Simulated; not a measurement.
Results of a calculation; reference values are marked as such.
Species: Ga4+. Configuration: [Ar] 3d9.

Code: a radial shooting solver on a logarithmic mesh with Libxc functionals. Model: Dirac Kohn-Sham, PBE, spin-unpolarised, spherical densities, point nucleus; open shells fill j = l - 1/2 first.

Energy parts (eV):
| part | energy |
|---|---|
| total | -52777.682 |
| kinetic | 53830.638 |
| electron-nucleus | -125780.292 |
| Hartree | 21183.927 |
| exchange-correlation | -2011.955 |

Orbitals (lengths in bohr, moments of r in powers of bohr; <r^-3> diverges for s and p1/2):
orbital  occ.  eigenvalue (eV)  <r^-3>       <r^4>      <r>  <1/r>
1s1/2       2        -10286.67       -  0.00002599  0.04860  31.30
2s1/2       2        -1321.401       -    0.005430   0.2176  6.885
2p1/2       2        -1176.554       -    0.003842   0.1883  6.844
2p3/2       4        -1148.898   860.6    0.004085   0.1918  6.669
3s1/2       2        -205.9957       -      0.3737   0.6469  2.207
3p1/2       2        -158.9833       -      0.4604   0.6635  2.083
3p3/2       4        -155.2782   116.2      0.4886   0.6736  2.042
3d3/2       4         -75.9938   13.04       1.068   0.7416  1.741
3d5/2       5         -75.4852   12.71       1.091   0.7458  1.731

The highest occupied level is 3d5/2 at -75.485 eV. Summed over all electrons, <r^2> = 10.77 bohr^2, which gives a Langevin (diamagnetic) susceptibility term of -8.53 x 10^-6 cm^3/mol. For comparison, the ionisation energy in NIST's Atomic Spectra Database is 86.0 eV (semi-empirical). In exact Kohn-Sham theory the highest level is minus the ionisation energy, but local and semilocal functionals leave it too shallow, through self-interaction and a potential that decays too fast; potentials with the right tail come closer.

Beside tabulated values, note that spin-unpolarised runs miss the spin-polarisation part of the exchange energy of open shells.

The run behind this took 0.08 s of wall time on one thread (processor not recorded).
